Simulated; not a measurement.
Reaction (redistribution): `O[Si]1([SeH])CN1` + `BC[SiH2]S` → `B[Si]1(O)CN1` + `S[SiH2]C[SeH]`

Calculated with an electronic-structure code (gas phase, PBE0-D4/def2-TZVP geometries, no zero-point term in ΔE). CBS: MP2 limit from def2 TZ/QZ plus the TZ coupled-cluster correction, frozen cores. Functionals use def2-TZVPP. B3LYP here is the variant with VWN-RPA as its local correlation; programs differ in this. For Se outer-core shells are correlated without core-valence functions, which leaves a few kJ/mol of doubt a bond. Scalar relativity is left out up to krypton. One conformer a species, not always the lowest.

```tsv
level	ΔE (kJ/mol)	difference from CCSD(T)/CBS
PBE-D4	148.9	-7.3
r2SCAN-D4	159.9	3.7
PBE0-D4	157.1	0.9
B3LYP-D4	153.0	-3.2
ωB97X-V	155.2	-1.0
ωB97M-V	161.5	5.3
B2PLYP	155.4	-0.8
PBE	147.8	-8.4
r2SCAN	159.7	3.5
B3LYP	151.3	-4.9
SCS-MP2/def2-TZVPP	156.2	0.0
CCSD/def2-TZVPP	153.2	-3.0
CCSD(T)/def2-TZVPP	152.8	-3.4
MP2/def2-QZVPP	164.6	8.4
SCS-MP2/def2-QZVPP	157.8	1.6
MP2/CBS(def2)	166.2	10.0
CCSD(T)/CBS	156.2	0
```

Largest T1 diagnostic among the species: 0.014.

From PBE to PBE0 (25 % exact exchange), in def2-TZVPP and without D4, ΔE moves by +8.4 kJ/mol.

CCSD(T)/CBS has its own doubt, a few kJ/mol and more with outer-core shells, so smaller differences from it don't rank the levels.

Wall-clock times of runs on species here (10 to 11 atoms): PBE-D4/def2-TZVPP single point (4 runs), 2 to 4.1 s each; CCSD(T)/def2-TZVPP single point (4 runs), 2.1 to 8.1 min each. They ran on 2 to 4 threads of Arm Neoverse V1 or Arm Neoverse V2. The hosts were shared, so the times are rough. The program was a development build.
